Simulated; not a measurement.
`C#C[Si](N)(O)S`, relaxed with RKS PBE-D4/def2-SVP in the Gaussian-basis code of the program from a rough embedded geometry. The force threshold is 0.03 eV/Å; the program also tests the step.

Total charge 0; spin multiplicity 1.

Start:

```xyz
11

C     0.094    2.637    0.643
C     0.150    1.424    0.342
Si    0.169   -0.394   -0.104
N    -1.345   -0.821   -0.619
O     1.142   -0.750   -1.356
S     0.727   -1.563    1.524
H     0.130    3.652    0.895
H    -1.229   -1.825   -0.905
H    -1.584   -0.387   -1.517
H     2.079   -0.751   -1.182
H    -0.333   -1.222    2.279
```

```csv
step,energy (eV),largest force (eV/Å),largest move (Å)
1,-24380.8336,3.563,0.000
2,-24381.2064,1.033,0.189
3,-24381.2905,0.385,0.127
4,-24381.3059,0.409,0.097
5,-24381.3265,0.414,0.200
6,-24381.3324,0.215,0.026
7 (rejected),-24381.3324,0.218,0.123
8,-24381.3369,0.078,0.061
9,-24381.3375,0.019,0.021
```

End:

```xyz
11

C     0.158    2.523    0.578
C     0.157    1.331    0.276
Si    0.202   -0.455   -0.163
N    -1.358   -0.884   -0.738
O     1.401   -0.730   -1.304
S     0.701   -1.664    1.552
H     0.155    3.571    0.847
H    -1.585   -1.871   -0.873
H    -1.821   -0.288   -1.429
H     2.285   -0.396   -1.064
H    -0.296   -1.138    2.318
```

Hardware: 4 threads of an Arm Neoverse V1 on a shared host. Wall time 16 s, peak host memory 0.19 GiB.
